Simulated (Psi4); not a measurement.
HgI2, triplet, at the geometry of the source list (a higher spin typed on purpose: for a closed-shell molecule this is an excited state) (core potentials on Hg, I).

Input for Psi4:
```
memory 2 GB

molecule {
0 3
  Hg   -0.00000000    0.00000000   -0.00000000
  I    -0.23340000    2.01440000   -1.61270000
  I     0.23340000   -2.01440000    1.61270000
}

set basis def2-tzvp
set reference uks

energy('b3lyp')
print_variables()
```

Q: Predict the dipole moment from B3LYP/def2-TZVP run with Psi4.

A: 0.00 D

Q: Predict the nuclear repulsion energy from B3LYP/def2-TZVP.

A: 268.0646 Eh

Q: What is the computed number of basis functions (B3LYP/def2-TZVP)?

A: 143

The nuclear repulsion energy and the number of basis functions don't depend on the electronic state, and the dipole vanishes by inversion symmetry.

Q: Roughly what does it cost on one core?

A: very roughly 11 core-seconds.
